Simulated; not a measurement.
Start from `C=C1[SiH2][Te]1` and change one element to get `C=C1[SiH2][Se]1`.

PBE0-D4/def2-TZVP geometries, multiplicity 1.

Elements past krypton have def2 core potentials. Scalar relativity is left out up to krypton.

| property | `C=C1[SiH2][Te]1` |
| --- | --- |
| ideal-gas entropy at 298 K and 1 bar (rigid rotor, harmonic PBE0-D4/def2-TZVP) / J/(mol·K) | 321 |
| HOMO–LUMO gap (PBE/def2-TZVPP) / eV | 3.17 |
| HOMO–LUMO gap (PBE0/def2-TZVPP) / eV | 4.87 |
| LUMO energy (B3LYP/def2-TZVPP) / eV | -1.42 |
| HOMO energy (PBE0/def2-TZVPP) / eV | -6.10 |
| LUMO energy (ωB97M-V/def2-TZVPP) / eV | 0.54 |

Give the same properties after the change, and the shifts. (Best estimate.)

The program gave:
| property | `C=C1[SiH2][Se]1` | shift |
| --- | --- | --- |
| ideal-gas entropy at 298 K and 1 bar (rigid rotor, harmonic PBE0-D4/def2-TZVP) / J/(mol·K) | 312 | -9 |
| HOMO–LUMO gap (PBE/def2-TZVPP) / eV | 3.82 | 0.65 |
| HOMO–LUMO gap (PBE0/def2-TZVPP) / eV | 5.63 | 0.76 |
| LUMO energy (B3LYP/def2-TZVPP) / eV | -1.03 | 0.39 |
| HOMO energy (PBE0/def2-TZVPP) / eV | -6.46 | -0.36 |
| LUMO energy (ωB97M-V/def2-TZVPP) / eV | 0.93 | 0.39 |

With PBE0 the HOMO falls by 0.36 eV and the LUMO rises by 0.40 eV, so the gap widens by about 0.76 eV. PBE moves the HOMO by -0.28 eV and ωB97M-V by -0.43 eV.

B3LYP here is the variant with VWN-RPA as its local correlation; programs differ in this.

Spin–orbit coupling is left out; it splits and shifts lone-pair levels of the heavy atoms by tenths of an eV.

Positive LUMOs are unbound, so they and the gaps depend on the basis.

Wall-clock times of runs on species here (8 atoms): PBE0-D4/def2-TZVPP single point (2 runs), 3.8 to 6 s each; B97M-V/def2-TZVPP single point (2 runs), 8 to 18 s each; wB97M-V/def2-TZVPP single point (2 runs), 11 to 21 s each; PBE0-D4/def2-TZVP relaxation (2 runs), 27 to 46 s each; PBE0-D4/def2-TZVP vibrational analysis (2 runs), 2 to 3.5 min each. They ran on 2 threads of AMD EPYC 9B14 or Arm Neoverse V1. The hosts were shared, and the program was a development build.
